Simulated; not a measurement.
Ga+, configuration [Ar] 3d10 4s1 4p1 (not the ground configuration).

All-electron calculation, scalar-relativistic Kohn-Sham, exchange-only LDA, spin-unpolarised, spherical densities, finite nucleus; Fermi nuclear charge, rms radius 3.9973 fm. Program: a radial shooting solver on a logarithmic mesh with Libxc functionals.

Energy parts (eV):
| part | energy |
|---|---|
| total | -52733.221 |
| kinetic | 53662.001 |
| electron-nucleus | -126993.536 |
| Hartree | 22491.722 |
| exchange | -1893.408 |

Orbitals (lengths in bohr, moments of r in powers of bohr; r(max) is where P^2 peaks):
orbital  occ.  eigenvalue (eV)      <r>   r(max)
1s          2        -10218.34  0.04867  0.03183
2s          2        -1268.307   0.2182   0.1827
2p          6        -1106.432   0.1909   0.1465
3s          2        -155.9949   0.6533   0.5651
3p          6        -107.2309   0.6802   0.5669
3d         10         -27.9644   0.8070   0.5313
4s          1         -16.5667    2.195    1.831
4p          1          -9.1601    2.821    2.285
4d          0          -2.4687    6.062    4.860
5s          0          -3.8788    6.039    5.401

The highest occupied level is 4p at -9.160 eV. The density falls to 0.001 e/bohr^3 at r = 4.03 bohr. The electron density at the nucleus is 2.84e+04 e/bohr^3 (large components only). Summed over all electrons, <r^2> = 27.96 bohr^2, which gives a Langevin (diamagnetic) susceptibility term of -22.1 x 10^-6 cm^3/mol.

Timing: the calculation behind this needed 0.08 s on one thread (processor not recorded).
